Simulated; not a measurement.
Cd(CN)2 (CdC₂N₂). Charge 0, multiplicity 1. Geometry relaxed at r2SCAN-D4/def2-SVP.

```xyz
5

Cd   -0.0067    0.0001    0.0023
C    -0.1644    1.9586   -0.5499
N    -0.2481    3.0779   -0.8675
C     0.1582   -1.9585    0.5523
N     0.2609   -3.0782    0.8628
```

In the def2 sets Cd takes a core potential; there is no spin–orbit coupling.

Estimate the harmonic wavenumbers at RKS r2SCAN-D4/def2-SVP (unscaled). Is this a minimum?

70, 70, 223, 223, 303, 303, 390, 472, 2285, 2287 cm⁻¹. Yes, no mode is imaginary beyond noise. Zero-point energy 39.6 kJ/mol. Hardware: 4 threads of Arm Neoverse V2 on a shared host. Wall time 24 s.
